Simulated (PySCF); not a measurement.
# Dipole response of Sg(63+) (seaborgium, charge +63)

[Kr] 4d7, high-spin 4F determinant. All numbers are calculated (PySCF 2.14, scalar relativity by spin-free X2C-1e, in an even-tempered Gaussian basis (18 s from 10 bohr⁻², ratio 2.5; 14 p from 13 bohr⁻², ratio 2.5; 8 d from 13 bohr⁻², ratio 2.5; 4 f from 60 bohr⁻², ratio 2.7; 3 g from 90 bohr⁻², ratio 2.7)). Coupled (time-dependent) response in atomic units; α is the mean over directions.

```
method  mean α (bohr³)  C₆ (like pair)      S(−4)
   UHF        0.004593       0.0006020  6.023e-06
```

S(−4) is the Cauchy moment in α(ω) = α(0) + S(−4) ω² + …

Spin-orbit coupling is absent.

α(iu) at UHF:

```tsv
u (hartree)	α(iu) (bohr³)
0	0.004593
4.00	0.004499
8.00	0.004250
16.0	0.003554
24.0	0.002903
32.0	0.002400
40.0	0.002025
60.0	0.001433
80.0	0.001099
120	0.0007396
200	0.0004295
```

A single London oscillator, α(iu) = α/(1 + u²/ω²), gives C₆ = (3/4) ω α². Matching the computed C₆ needs ω = 4 × 0.0006020 / (3 × 0.004593²) = 38.0 hartree.

For an ion, C₆ is the dispersion term alone; charge-induced terms of lower order in 1/R come first.

Spin-orbit coupling is strong in this species (close to jj coupling), so the high-spin LS determinant is a model state, not a physical level.
